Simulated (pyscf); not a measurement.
## F–C:–O–SiH₃ (SMILES F[C]O[SiH3]), singlet

Gas-phase minimum from PySCF at ωB97X-D3(BJ)/def2-SVP, one conformer. Other isomers of F–C:–O–SiH₃ [singlet] were not searched in full and may lie lower. 

SMILES: F[C]O[SiH3]
```xyz
7

F      0.2555    -1.3786    -0.6514
C      0.3398    -0.3557    -1.5291
O      0.2853     0.7286    -0.8343
Si     0.1321     0.8470     0.9031
H      1.3105     0.2107     1.5376
H      0.1145     2.3084     1.1349
H     -1.1412     0.2154     1.3223
```
Charge 0, spin multiplicity 1.

Bonds (Å): F1–C2 1.351, C2–O3 1.289, O3–Si4 1.748, Si4–H5 1.482, Si4–H6 1.480, Si4–H7 1.482. Angles (°): F1–C2–O3 106.5, C2–O3–Si4 126.6, O3–Si4–H5 109.1, O3–Si4–H6 102.9, O3–Si4–H7 109.1, H5–Si4–H6 111.5, H5–Si4–H7 112.3, H6–Si4–H7 111.5.

Properties at ωB97X-D3(BJ)/def2-SVP:

| Quantity | Value |
|---|---|
| Harmonic wavenumbers, unscaled | 169, 171, 264, 641, 692, 708, 795, 947, 965, 973, 1074, 1424, 2309, 2321, 2329 cm⁻¹ |
| Zero-point energy | 22.6 kcal/mol |
| Rotational symmetry number | 1 |
| Entropy of this conformer at 298 K and 1 atm, rigid rotor and harmonic oscillator, modes under 100 cm⁻¹ raised to 100 | 300.8 J/(mol K) |
| Dipole moment | 3.26 D |

Single-point totals, which compare only within one level (frozen core for MP2 and CC):

```
level                   total energy (hartree)
----------------------  ----------------------
ωB97X-D3(BJ)/def2-TZVP              -504.58206
PBE/def2-TZVP                       -504.14680
r²SCAN/def2-TZVP                    -504.39339
B3LYP-D3(BJ)/def2-TZVP              -504.55540
PBE0-D3(BJ)/def2-TZVP               -504.17642
M06-2X/def2-TZVP                    -504.42247
ωB97M-D3(BJ)/def2-TZVP              -504.61257
HF/def2-TZVPP                       -502.91754
MP2/def2-TZVPP                      -503.65881
CCSD/def2-TZVPP                     -503.68761
CCSD(T)/def2-TZVPP                  -503.71654
```

Soft torsions are taken as harmonic, which can shift the entropy by several J/(mol K). The CCSD(T) − MP2 part came from the unnamed code, without density fitting, on the same reference.
